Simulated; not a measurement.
Values are calculated unless marked as measured or tabulated.
The gadolinium ion Gd+, configuration [Kr] 4d10 4f7 5s2 5p4 5d3 6s1 (not the ground configuration).

Level of theory: Dirac Kohn-Sham, BLYP, spin-unpolarised, spherical densities, point nucleus; open shells are shared between the two j in proportion to 2j + 1 (a radial shooting solver on a logarithmic mesh with Libxc functionals).

Energy parts (eV):
part                      energy
total                 -306910.69
kinetic                334741.43
electron-nucleus      -753270.96
Hartree                118426.88
exchange-correlation    -6808.04

Orbitals (lengths in bohr, moments of r in powers of bohr; <r^-3> diverges for s and p1/2):
| orbital | occ. | eigenvalue (eV) | <1/r> | <r^-3> | <r> | small-component weight |
|---|---|---|---|---|---|---|
| 1s1/2 | 2 | -50070.87 | 71.68 | - | 0.02190 | 5.69e-02 |
| 2s1/2 | 2 | -8273.038 | 17.10 | - | 0.09274 | 1.26e-02 |
| 2p1/2 | 2 | -7856.262 | 17.08 | - | 0.07745 | 1.26e-02 |
| 2p3/2 | 4 | -7160.060 | 15.09 | 9907 | 0.08429 | 1.17e-02 |
| 3s1/2 | 2 | -1842.722 | 6.231 | - | 0.2440 | 3.98e-03 |
| 3p1/2 | 2 | -1662.159 | 6.146 | - | 0.2336 | 3.92e-03 |
| 3p3/2 | 4 | -1519.364 | 5.643 | 2100 | 0.2467 | 3.66e-03 |
| 3d3/2 | 4 | -1207.605 | 5.521 | 352.8 | 0.2187 | 3.54e-03 |
| 3d5/2 | 6 | -1176.490 | 5.396 | 313.6 | 0.2228 | 3.47e-03 |
| 4s1/2 | 2 | -380.2821 | 2.605 | - | 0.5528 | 1.27e-03 |
| 4p1/2 | 2 | -310.0151 | 2.499 | - | 0.5648 | 1.19e-03 |
| 4p3/2 | 4 | -278.2143 | 2.328 | 468.5 | 0.5943 | 1.10e-03 |
| 4d3/2 | 4 | -162.4603 | 2.110 | 66.87 | 0.6299 | 9.33e-04 |
| 4d5/2 | 6 | -156.7101 | 2.068 | 58.62 | 0.6403 | 9.08e-04 |
| 4f5/2 | 3 | -20.4063 | 1.552 | 8.441 | 0.8366 | 5.48e-04 |
| 4f7/2 | 4 | -19.6333 | 1.535 | 8.146 | 0.8472 | 5.38e-04 |
| 5s1/2 | 2 | -60.1736 | 1.015 | - | 1.317 | 2.80e-04 |
| 5p1/2 | 1.33333 | -40.3985 | 0.9029 | - | 1.465 | 2.26e-04 |
| 5p3/2 | 2.66667 | -35.7759 | 0.8429 | 67.34 | 1.554 | 2.03e-04 |
| 5d3/2 | 1.2 | -10.5969 | 0.5647 | 4.695 | 2.304 | 9.35e-05 |
| 5d5/2 | 1.8 | -10.2036 | 0.5510 | 4.034 | 2.358 | 8.93e-05 |
| 6s1/2 | 1 | -10.1030 | 0.3640 | - | 3.484 | 4.29e-05 |
| 6p1/2 | 0 | -6.4819 | 0.2940 | - | 4.279 | 2.83e-05 |
| 6p3/2 | 0 | -6.0167 | 0.2779 | 6.847 | 4.514 | 2.57e-05 |

The highest occupied level is 6s1/2 at -10.103 eV. The density falls to 0.001 e/bohr^3 at r = 4.66 bohr. Summed over all electrons, <r^2> = 62.68 bohr^2, which gives a Langevin (diamagnetic) susceptibility term of -49.6 x 10^-6 cm^3/mol.

Time and hardware: the calculation behind this took 0.27 s (wall time) on one thread (processor not recorded).
